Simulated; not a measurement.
Isoelectronic series with 1 electrons, each ion in its NIST ground configuration. Method: scalar-relativistic Kohn-Sham, BLYP, spin-polarised, spherical densities, finite nucleus; open shells are filled with parallel spins first (spin-orbit coupling, left out, can overturn this in heavy ions); Fermi nuclear charge, rms radius of each element as measured or else 0.836 A^(1/3) + 0.57 fm; computed with a radial shooting solver on a logarithmic mesh with Libxc functionals. Total energies (hartree) and mean radii <r> (bohr):

ion    configuration  E (hartree)    1s up
C5+              1s1    -17.99287   0.2508
S15+             1s1   -128.39773  0.09345
Sc20+            1s1   -221.75684  0.07094
Fe25+            1s1   -341.03401  0.05704
Ga30+            1s1   -486.73588  0.04759
Kr35+            1s1   -659.49927  0.04072
Nb40+            1s1   -860.10563  0.03549
Pd45+            1s1  -1089.49790  0.03136
Sb50+            1s1  -1348.80865  0.02802
Ba55+            1s1   -1639.3852  0.02524
Pm60+            1s1   -1962.8349  0.02289
Dy65+            1s1   -2321.0476  0.02087
Lu70+            1s1   -2716.3294  0.01910
Os75+            1s1   -3151.4460  0.01754
Tl80+            1s1   -3629.6870  0.01615
Rn85+            1s1   -4154.9370  0.01489
Pa90+            1s1   -4732.4749  0.01374
Cm95+            1s1   -5368.0786  0.01267

Cost: 18 timed runs behind this needed 0.02 to 0.04 s of wall time each (median 0.03 s), on one thread (processor not recorded).
